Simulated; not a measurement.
A set of 12 reactions (hydrogenolysis), with CCSD(T)/CBS values in kJ/mol:

```json
{"reaction": "`BC(Cl)I` + H₂ → `BCCl` + HI", "ΔE": "-35.4"}
{"reaction": "`O[C]1=[CH][GaH]1` + H₂ → `[CH]1=[CH][GaH]1` + H₂O", "ΔE": "-59.3"}
{"reaction": "`FC1N[SiH2]O1` + H₂ → `C1N[SiH2]O1` + H–F", "ΔE": "-39.4"}
{"reaction": "`ClC(Br)(Br)Br` + H₂ → `ClC(Br)Br` + HBr", "ΔE": "-110.8"}
{"reaction": "`C[Si](O)(Cl)Br` + H₂ → `C[SiH](O)Br` + HCl", "ΔE": "90.8"}
{"reaction": "`FC1(F)O[SiH2][SiH2]1` + H₂ → `FC1O[SiH2][SiH2]1` + H–F", "ΔE": "-50.1"}
{"reaction": "`[CH3][InH][CH2][SiH3]` + H₂ → `[CH3][InH2]` + `C[SiH3]`", "ΔE": "-18.9"}
{"reaction": "`[F][Sb]([SiH3])[Cl]` + H₂ → `[F][SbH][SiH3]` + HCl", "ΔE": "65.2"}
{"reaction": "`B[Si](F)(F)[SiH3]` + H₂ → `B[SiH](F)F` + SiH₄", "ΔE": "-29.5"}
{"reaction": "`[NH2][AlH][CH]1CC1` + H₂ → `C1CC1` + `[NH2][AlH2]`", "ΔE": "-16.6"}
{"reaction": "`ClCC(Cl)Cl` + H₂ → `CC(Cl)Cl` + HCl", "ΔE": "-90.6"}
{"reaction": "`CO[Si](C)(O)F` + H₂ → `CO[SiH](C)O` + H–F", "ΔE": "147.0"}
```

Program: an electronic-structure code. Geometries: PBE0-D4/def2-TZVP. ΔE: electronic, gas phase. CCSD(T)/CBS adds triple-zeta CCSD(T) − MP2 to the extrapolated MP2 energy (def2 sets, frozen cores). This one scheme is used for every species. Functionals use def2-TZVPP. B3LYP here is the variant with VWN-RPA as its local correlation; programs differ in this. Elements past krypton have def2 core potentials. For Br, Ga, I, In, Sb outer-core shells are correlated without core-valence functions, which leaves a few kJ/mol of doubt a bond. Scalar relativity is left out up to krypton. Each species was taken in one conformer, which may not be the lowest. Close contacts that the SMILES don't draw, and that count in the energies: I···B 2.47 Å in `BC(Cl)I`.

(1) Give the mean, mean absolute and largest difference (level minus CCSD(T)/CBS, kJ/mol) for: r2SCAN-D4, PBE0-D4, B3LYP-D4, B2PLYP, PBE, r2SCAN, B3LYP, SCS-MP2/def2-TZVPP, CCSD/def2-TZVPP, CCSD(T)/def2-TZVPP, HF/def2-QZVPP, MP2/def2-QZVPP, MP2/CBS(def2), CCSD/CBS(def2). (Best estimate.)

The largest T1 diagnostic in the set is 0.015, for `O[C]1=[CH][GaH]1` (customary mark 0.02).

CCSD(T)/CBS is a level of theory with its own doubt, and the functionals carry their triple-zeta basis error, so these figures describe this set and don't rank the functionals.

## Answers

(1) The calculation gave: 
| level | mean | mean absolute | largest |
| --- | --- | --- | --- |
| r2SCAN-D4 | 6.9 | 9.0 | 21.3 |
| PBE0-D4 | 0.7 | 6.5 | 14.2 |
| B3LYP-D4 | 1.7 | 6.5 | 14.7 |
| B2PLYP | -3.5 | 7.5 | -14.4 |
| PBE | 2.6 | 9.0 | 23.3 |
| r2SCAN | 5.6 | 8.6 | 20.9 |
| B3LYP | -7.0 | 11.8 | -24.3 |
| SCS-MP2/def2-TZVPP | -2.3 | 3.4 | -12.2 |
| CCSD/def2-TZVPP | -9.0 | 9.3 | -21.9 |
| CCSD(T)/def2-TZVPP | -3.2 | 5.0 | -13.6 |
| HF/def2-QZVPP | -23.7 | 26.1 | -69.9 |
| MP2/def2-QZVPP | 4.7 | 6.1 | 13.7 |
| MP2/CBS(def2) | 6.0 | 7.6 | 16.5 |
| CCSD/CBS(def2) | -5.9 | 5.9 | -15.0 |

Wall-clock times of runs on species here (2 to 13 atoms): CCSD(T)/def2-QZVPP single point (8 runs), 0.15 to 77 s each on 2 threads; PBE0-D4/def2-TZVPP single point (33 runs), 0.05 to 13 s each on 2 to 4 threads, plus one NVIDIA H100 GPU for 2 of the runs; r2SCAN-D4/def2-TZVPP single point (33 runs), 0.2 to 18 s each on 2 to 4 threads, plus one NVIDIA H100 GPU for 2 of the runs; MP2/def2-QZVPP single point (24 runs), 3.9 to 47 s each on 2 to 4 threads, plus one NVIDIA H100 GPU for 3 of the runs; CCSD(T)/def2-TZVPP single point (33 runs), 0.1 s to 6.8 min each on 2 to 4 threads, plus one NVIDIA H100 GPU for 3 of the runs; PBE0-D4/def2-TZVP vibrational analysis (27 runs), 0.15 s to 5.1 min each on 2 to 4 threads, plus one NVIDIA H100 GPU for one of the runs. They ran on various AMD EPYC and Arm Neoverse processors (where recorded). Some hosts and some GPUs were shared, and the program was a development build.
